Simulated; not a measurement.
`CCB(O)O` + NH₃ → `CCB(N)O` + H₂O  (ligand exchange at a B–O bond)

Program: an electronic-structure code. Geometries: PBE0-D4/def2-TZVP. ΔE: electronic, gas phase. CCSD(T)/CBS is the MP2 limit (def2-TZVPP, def2-QZVPP) plus CCSD(T) − MP2 in def2-TZVPP, frozen cores. This one scheme is used for every species. DFT in def2-TZVPP. B3LYP here is the variant with VWN-RPA as its local correlation; programs differ in this. HSE06 is defined as in plane-wave codes. One conformer a species, not always the lowest.

| level | ΔE (kJ/mol) | difference from CCSD(T)/CBS |
| --- | --- | --- |
| PBE-D4 | 32.4 | 1.2 |
| revPBE-D4 | 30.4 | -0.8 |
| BLYP-D4 | 33.0 | 1.8 |
| B97M-V | 40.3 | 9.1 |
| PBE0-D4 | 32.2 | 1.0 |
| B3LYP-D4 | 33.2 | 2.0 |
| r2SCANh-D4 | 36.0 | 4.8 |
| r2SCAN0-D4 | 35.3 | 4.1 |
| HSE06-D4 | 32.3 | 1.1 |
| BHLYP-D4 | 34.3 | 3.1 |
| ωB97X-V | 35.0 | 3.8 |
| ωB97M-V | 34.8 | 3.6 |
| B2PLYP | 35.0 | 3.8 |
| PBE-QIDH | 33.4 | 2.2 |
| PBE | 33.9 | 2.7 |
| revPBE | 34.1 | 2.9 |
| BLYP | 36.0 | 4.8 |
| PBE0 | 33.5 | 2.3 |
| B3LYP | 35.5 | 4.3 |
| r2SCANh | 36.5 | 5.3 |
| r2SCAN0 | 35.8 | 4.6 |
| HSE06 | 33.5 | 2.3 |
| BHLYP | 36.1 | 4.9 |
| CAM-B3LYP | 36.1 | 4.9 |
| LC-ωPBE | 33.9 | 2.7 |
| RPA@PBE/def2-TZVPP | 34.5 | 3.3 |
| HF/def2-SVP | 43.2 | 12.0 |
| MP2/def2-SVP | 41.7 | 10.5 |
| CCSD/def2-SVP | 42.2 | 11.0 |
| CCSD(T)/def2-SVP | 42.5 | 11.3 |
| HF/def2-TZVPP | 38.6 | 7.4 |
| MP2/def2-TZVPP | 32.2 | 1.0 |
| SCS-MP2/def2-TZVPP | 33.6 | 2.4 |
| CCSD/def2-TZVPP | 34.5 | 3.3 |
| CCSD(T)/def2-TZVPP | 34.4 | 3.2 |
| HF/def2-QZVPP | 38.2 | 7.0 |
| MP2/def2-QZVPP | 30.2 | -1.0 |
| HF/CBS(def2) | 38.2 | 7.0 |
| MP2/CBS(def2) | 29.0 | -2.2 |
| CCSD/CBS(def2) | 31.3 | 0.1 |
| CCSD(T)/CBS | 31.2 | 0 |

Largest T1 diagnostic among the species: 0.011.

In def2-TZVPP, CCSD(T) changes the Hartree–Fock value by −4.3 kJ/mol (the triples alone add −0.1 kJ/mol) and MP2 changes it by −6.4 kJ/mol. At CCSD(T), def2-SVP lies +11.3 kJ/mol from the extrapolated value and def2-TZVPP +3.2 kJ/mol. Leaving LDA and LC-ωPBE aside and taking each functional with its dispersion term where it has one, the values spread over 9.9 kJ/mol, from revPBE-D4 to B97M-V.

CCSD(T)/CBS has its own doubt, a few kJ/mol and more with outer-core shells, so smaller differences from it don't rank the levels.

Wall-clock times of runs on species here (3 to 13 atoms): BLYP-D4/def2-TZVPP single point (4 runs), 0.2 to 3.6 s each on 2 to 4 threads; BHLYP-D4/def2-TZVPP single point (4 runs), 0.25 to 6 s each on 2 to 4 threads; r2SCANh-D4/def2-TZVPP single point (4 runs), 0.4 to 7 s each on 2 to 4 threads; wB97X-V/def2-TZVPP single point (4 runs), 0.5 to 13 s each on 2 to 4 threads; CCSD(T)/def2-QZVPP single point (2 runs), 1.4 to 10 s each on 2 threads; PBE0-D4/def2-TZVP vibrational analysis (4 runs), 0.8 s to 4.5 min each on 2 to 4 threads. They ran on AMD EPYC 7R13 or Intel Xeon at 2.5 GHz (where recorded). Some hosts were shared, and the program was a development build.
